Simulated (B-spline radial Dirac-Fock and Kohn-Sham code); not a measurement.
# Ac⁺: N5-O23O23 lines in intermediate coupling

System: actinium as Ac⁺, configuration [Rn] 7s2.

Calculated with an atomic code on a B-spline grid, using relaxed Dirac-Fock hole states (ΔSCF) with Breit and QED corrections and a finite nucleus. The two-hole levels come from diagonalising the Coulomb interaction among the jj configurations; intensities are independent-particle Coulomb rates. Kinetic energies are from the vacuum level. Correlation energy is missing from these numbers.

| kinetic energy (eV) | J | leading jj holes (weight) | leading LS term (weight) | intensity (%) |
| --- | --- | --- | --- | --- |
| 171.1 | 0 | O2O2 (1.00) | ³P0 (0.61) | 4.9 |
| 215.4 | 2 | O2O3 (1.00) | ¹D2 (0.70) | 72.9 |
| 218.0 | 1 | O2O3 (1.00) | ³P1 (1.00) | 1.5 |
| 255.1 | 0 | O3O3 (1.00) | ¹S0 (0.61) | 0.6 |
| 260.0 | 2 | O3O3 (1.00) | ³P2 (0.70) | 20.2 |

The strongest line, by its leading LS label ¹D2, lies at 215.4 eV. The mean weight of the leading component is 1.00 in jj and 0.73 in LS coupling, so jj labels describe these levels better.
